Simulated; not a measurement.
Values are calculated unless marked as measured or tabulated.
Species: Sc10+. Configuration: [Ne] 3p1 (not the ground configuration). Level of theory: scalar-relativistic Kohn-Sham, r2SCAN, spin-polarised, spherical densities, finite nucleus; open shells are filled with parallel spins first; meta-GGA in the generalised Kohn-Sham scheme; Fermi nuclear charge, rms radius 3.5459 fm (a radial shooting solver on a logarithmic mesh with Libxc functionals).

Local quantities along the radius. ELF = 1/(1 + alpha^2) is the electron localisation function; alpha = (tau - tau_W)/tau_unif compares the Pauli kinetic energy density with that of the uniform gas (summed over spins); s = |grad rho|/(2 (3 pi^2)^(1/3) rho^(4/3)) is the reduced gradient; r v_xc is r times the local exchange-correlation potential of spin up (hartree bohr, multiplicative part alone); -r V(r) is the screened charge that the Kohn-Sham potential of spin up presents (atomic units). tau is taken from the large components.

r (bohr)    ELF    alpha       s    r v_xc  -r V(r)
0.004207  1.000  0.01408  0.4364   -0.1189    20.80
0.005263  1.000  0.01479  0.4331   -0.1387    20.73
0.006584  1.000  0.01582  0.4332   -0.1626    20.66
0.008303  1.000  0.01736  0.4370   -0.1925    20.56
0.01039   1.000  0.01949  0.4446   -0.2268    20.44
0.013     0.999  0.02259  0.4566   -0.2668    20.29
0.01639   0.999  0.02743  0.4745   -0.3145    20.09
0.0205    0.999  0.03478  0.4984   -0.3661    19.86
0.02565   0.998  0.04684  0.5307   -0.4224    19.58
0.03235   0.995  0.06894  0.5754   -0.4840    19.22
0.04047   0.988   0.1096  0.6319   -0.5457    18.82
0.05063   0.964   0.1928  0.7022   -0.6105    18.36
0.06386   0.872   0.3831  0.7804   -0.6689    17.81
0.07989   0.623   0.7781  0.8235   -0.6000    17.09
0.09995   0.336    1.405  0.7481   -0.5297    16.30
0.126     0.260    1.686  0.5100   -0.6570    15.60
0.1577    0.411    1.198  0.3246   -0.7443    14.81
0.1973    0.672   0.6993  0.3172   -0.9257    14.08
0.2488    0.824   0.4617  0.4283   -0.9851    13.23
0.3113    0.864   0.3968  0.6050    -1.031    12.53
0.3894    0.824   0.4627  0.8717   -0.9976    11.94
0.4872    0.573   0.8641   1.263   -0.5466    11.12
0.6144    0.153    2.350   1.587   -0.5727    10.91
0.7686    0.144    2.438   1.292   -0.6863    10.87
0.9616    0.345    1.377   1.332   -0.7903    10.87
1.213     0.344    1.381   2.275   -0.5570    10.58
1.517     0.147    2.411   4.496   -0.1501    10.15
1.898     0.021    6.805   10.49   -0.1454    10.15
2.394     0.001    35.26   32.28  -0.07440    10.07

On this mesh the ELF has minima near r = 0.13, 0.69 bohr, which separate the shells, and maxima near 0.31 (0.86), 1.1 (0.38).

The run behind this took 0.08 s of wall time on one thread of Arm Neoverse V2. The host was shared, so the time is rough.
